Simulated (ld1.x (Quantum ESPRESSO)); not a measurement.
# Building the PAW potential for Es (Z = 99) (LDA (PZ), scalar-relativistic).

ld1.x (Quantum ESPRESSO) 7.5 was run on this input:

```
&input
   title='Es', zed=99., rel=1, dft='PZ', iswitch=3,
   config='[Rn] 5f11 6d0 7s2 7p0',
   nld=4, rlderiv=4.20, eminld=-6.0, emaxld=5.0, deld=0.02
 /
 &inputp
   pseudotype=3, lpaw=.true., tm=.true., lloc=-2, rcloc=1.80,
   nlcc=.true., new_core_ps=.true.,
   which_augfun='GAUSS', rmatch_augfun=0.95,
   file_pseudopw='Es.UPF', file_wfcaegen='ae.wfc', file_wfcncgen='nc.wfc', file_beta='beta', file_chi='chi', file_wfcusgen='us.wfc'
 /
8
6S  1  0   2.00   0.00  1.75  2.40  0.0
7S  2  0   2.00   0.00  1.75  2.40  0.0
6P  2  1   6.00   0.00  2.45  2.90  0.0
7P  3  1   0.00   0.00  2.45  2.90  0.0
6D  3  2   0.00   0.00  3.55  3.85  0.0
6D  3  2   0.00   1.45  3.55  3.85  0.0
5F  4  3  11.00   0.00  1.25  1.45  0.0
5F  4  3   0.00   3.35  1.25  1.45  0.0
 &test
   configts(1)='5f11 6s2 6p6 6d0 7s2 7p0'
 /
```

Command:

```bash
ld1.x < Es.in > Es.out
```

Output (shortened: banner, matrices, multipoles, cross overlaps and the repeated all-electron block are left out):

```
Program LD1 v.7.5
     --------------------------- All-electron run ----------------------------

     Es
     scalar relativistic calculation

     atomic number is 99.00
     dft =PZ   lsd =0 sic =0 latt =0  beta=0.20 tr2=1.0E-14
     Exchange-correlation= PZ
                           (   1   1   0   0   0   0   0)
     mesh =1297 r(mesh) =  99.97100 a.u. xmin = -7.00 dx = 0.01250
     1 Ry =  13.60569312 eV, c = 137.03599908

     n l     nl                  e(Ry)          e(Ha)          e(eV)
     1 0     1S 1( 2.00)    -10236.4710     -5118.2355   -139274.2826
     2 0     2S 1( 2.00)     -1969.8367      -984.9183    -26800.9936
     2 1     2P 1( 6.00)     -1587.3065      -793.6532    -21596.4046
     3 0     3S 1( 2.00)      -508.6436      -254.3218     -6920.4485
     3 1     3P 1( 6.00)      -404.3917      -202.1958     -5502.0292
     4 0     4S 1( 2.00)      -134.8506       -67.4253     -1834.7360
     4 1     4P 1( 6.00)      -100.9480       -50.4740     -1373.4680
     3 2     3D 1(10.00)      -324.7430      -162.3715     -4418.3530
     5 0     5S 1( 2.00)       -30.8625       -15.4313      -419.9063
     5 1     5P 1( 6.00)       -19.9983        -9.9991      -272.0904
     4 2     4D 1(10.00)       -70.6377       -35.3189      -961.0751
     6 0     6S 1( 2.00)        -4.2955        -2.1477       -58.4428
     5 2     5D 1(10.00)        -9.6644        -4.8322      -131.4908
     4 3     4F 1(14.00)       -39.7631       -19.8816      -541.0048
     6 1     6P 1( 6.00)        -1.8185        -0.9093       -24.7420
     5 3     5F 1(11.00)        -0.3446        -0.1723        -4.6878
     6 2     6D 1( 0.00)        -0.0594        -0.0297        -0.8079
     7 0     7S 1( 2.00)        -0.3102        -0.1551        -4.2211
     7 1     7P 1( 0.00)        -0.0667        -0.0334        -0.9082

     final scf error:  8.8E-15 reached in  32 iterations

     Etot =  -67629.280246 Ry,  -33814.640123 Ha, -920143.233153 eV

     Ekin =   82593.517843 Ry,   41296.758921 Ha, 1123742.057717 eV
     Encl = -174079.397029 Ry,  -87039.698514 Ha,-2368470.855008 eV
     Eh   =   24905.328797 Ry,   12452.664399 Ha,  338854.260745 eV
     Exc  =   -1048.729857 Ry,    -524.364929 Ha,  -14268.696607 eV

     normalization and overlap integrals

     s(1S/1S) =  1.000000  <r> =   0.0122  <r2> =    0.0002  r(max) =   0.0070
     s(2S/2S) =  1.000000  <r> =   0.0511  <r2> =    0.0031  r(max) =   0.0431
     s(2P/2P) =  1.000000  <r> =   0.0487  <r2> =    0.0029  r(max) =   0.0375
     s(3S/3S) =  1.000000  <r> =   0.1321  <r2> =    0.0200  r(max) =   0.1215
     s(3P/3P) =  1.000000  <r> =   0.1382  <r2> =    0.0222  r(max) =   0.1278
     s(4S/4S) =  1.000000  <r> =   0.2839  <r2> =    0.0910  r(max) =   0.2705
     s(4P/4P) =  1.000000  <r> =   0.3095  <r2> =    0.1087  r(max) =   0.2952
     s(3D/3D) =  1.000000  <r> =   0.1262  <r2> =    0.0186  r(max) =   0.1046
     s(5S/5S) =  1.000000  <r> =   0.5768  <r2> =    0.3719  r(max) =   0.5515
     s(5P/5P) =  1.000000  <r> =   0.6547  <r2> =    0.4812  r(max) =   0.6172
     s(4D/4D) =  1.000000  <r> =   0.3199  <r2> =    0.1176  r(max) =   0.2952
     s(6S/6S) =  1.000000  <r> =   1.2745  <r2> =    1.8176  r(max) =   1.1530
     s(5D/5D) =  1.000000  <r> =   0.7578  <r2> =    0.6524  r(max) =   0.6907
     s(4F/4F) =  1.000000  <r> =   0.3101  <r2> =    0.1118  r(max) =   0.2541
     s(6P/6P) =  1.000000  <r> =   1.6357  <r2> =    3.0300  r(max) =   1.4260
     s(5F/5F) =  1.000000  <r> =   1.1631  <r2> =    1.7134  r(max) =   0.8436
     s(6D/6D) =  1.000000  <r> =   3.9020  <r2> =   19.5700  r(max) =   2.4106
     s(7S/7S) =  1.000000  <r> =   3.8386  <r2> =   16.7887  r(max) =   3.2136
     s(7P/7P) =  1.000000  <r> =   6.1805  <r2> =   44.2996  r(max) =   4.9773

     ------------------------ End of All-electron run ------------------------

     --------------------- Generating PAW atomic setup --------------------

      Generating local potential from pseudized AE potential:
      Matching radius rcloc =   1.8000
      Enforcing V''(0)=0 (lloc=-2)

      Local pseudo, rcloc= 1.786 Estimated cut-off energy=    10.19 Ry

      Computing core charge for nlcc:

       r > 0.83 : true rho core
      Core charge pseudized with two Bessel functions
      Integrated core pseudo-charge :  31.14
      Wfc-us  6S rcutus= 2.411  Estimated cut-off energy=     9.98 Ry
      Wfc-us  7S rcutus= 2.411  Estimated cut-off energy=    20.21 Ry
      Wfc-us  6P rcutus= 2.872  Estimated cut-off energy=    10.57 Ry
      Wfc-us  7P rcutus= 2.872  Estimated cut-off energy=    19.72 Ry
      Wfc-us  6D rcutus= 3.876  Estimated cut-off energy=     7.57 Ry
      Wfc-us  6D rcutus= 3.876  Estimated cut-off energy=     7.29 Ry
      Wfc-us  5F rcutus= 1.462  Estimated cut-off energy=    74.23 Ry
      Wfc-us  5F rcutus= 1.462  Estimated cut-off energy=   122.44 Ry

     Required augmentation: GAUSS   radius:    0.950000
     Message from routine us2paw:
     GAUSS augmentation functions are ususally harder than BESSEL; use BESSEL instead unless you have discontinuity in local potential

     Estimated PAW energy =-1293.329109 Ryd

     ------------------- End of pseudopotential generation -------------------

     Computing logarithmic derivative in   4.20448
     Computing logarithmic derivative in   4.20448
     Computing the partial wave expansion
     R is outside the sphere for l=    0 j= 0.00
     R is outside the sphere for l=    0 j= 0.00
     R is outside the sphere for l=    1 j= 0.00
     R is outside the sphere for l=    1 j= 0.00
     R is outside the sphere for l=    2 j= 0.00
     R is outside the sphere for l=    2 j= 0.00
     R is outside the sphere for l=    3 j= 0.00
     R is outside the sphere for l=    3 j= 0.00

     ---------------------- Testing the pseudopotential ----------------------

     Es
     scalar relativistic calculation

     atomic number is 99.00   valence charge is 21.00
     dft = SLA  PZ   NOGX NOGC   lsd =0 sic =0 latt =0  beta=0.20 tr2=1.0E-14
     mesh =1297 r(mesh) =  99.97100 xmin = -7.00 dx = 0.01250

     n l     nl             e AE (Ry)        e PS (Ry)    De AE-PS (Ry)
     4 3     5F   1(11.00)       -0.34455       -0.34455        0.00000
     1 0     6S   1( 2.00)       -4.29547       -4.29546       -0.00001
     2 1     6P   1( 6.00)       -1.81850       -1.81850       -0.00000
     3 2     6D   1( 0.00)       -0.05938       -0.05938        0.00000
     2 0     7S   1( 2.00)       -0.31025       -0.31024       -0.00001
     3 1     7P   1( 0.00)       -0.06675       -0.06674       -0.00000

     eps = 4.3E-15  iter = 11

     Etot =  -67629.280246 Ry,  -33814.640123 Ha, -920143.233153 eV
     Etotps = -1293.329117 Ry,    -646.664559 Ha,  -17596.639073 eV

     Ekin =     577.933778 Ry,     288.966889 Ha,    7863.189622 eV
     Encl =   -1094.224569 Ry,    -547.112285 Ha,  -14887.683694 eV
     Ehrt =     271.691469 Ry,     135.845734 Ha,    3696.550747 eV
     Ecxc =   -1048.729794 Ry,    -524.364897 Ha,  -14268.695749 eV
     (Ecc =    -109.665013 Ry,     -54.832506 Ha,   -1492.068508 eV)

     ---------------------- End of pseudopotential test ----------------------
```

The ghost test of this file was not conclusive. Its overlap operator is not positive definite in a basis up to 400 Ry (lowest eigenvalue p -0.12), so the file is unfit for use: the generalised eigenproblem breaks down once the basis is large enough, and its test numbers describe a broken file.

Generation and configuration tests took about 4.1 s on one core of a shared server CPU.
